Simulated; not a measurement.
A geometry optimisation was started from the structure below. F5Si2 (intended: SMILES F[Si](F)[Si](F)(F)F), every atom displaced at random, sigma 0.20 A.

```xyz
7

F      1.8943    -1.3225     0.2303
Si     1.2701    -0.2492    -0.4090
F      2.2895     0.9280     0.3764
Si    -1.0570     0.0272     0.0990
F     -1.9281    -0.2500     1.2279
F     -1.2802     1.5547    -0.4198
F     -1.1885    -0.6884    -1.1048
```
Charge 0, spin multiplicity 2.

Task: What does the optimisation end at, by PBE0/def2-TZVP, unrestricted?

Result: After 15 energy evaluations the energy has fallen by 76.5 kcal/mol and the intended bonds are there. The end point (Cs): minimum.

Final geometry:
```xyz
7

F      1.8590    -1.5297     0.1205
Si     1.4273    -0.0624    -0.3223
F      2.1001     0.9502     0.7062
Si    -0.9248     0.1198    -0.1270
F     -1.5171    -0.1631     1.3065
F     -1.3524     1.5780    -0.5488
F     -1.5921    -0.8930    -1.1351
```

At the end point <S²> = 0.75. Bonds are judged by distance (1.2 times the sum of covalent radii, 1.32 for bridging hydrogen, 1.5 where pieces are held stiffly; atoms across a flat four-ring of two O, N, S or halogen bridges, and doubly bridged s-block atoms, are not joined).
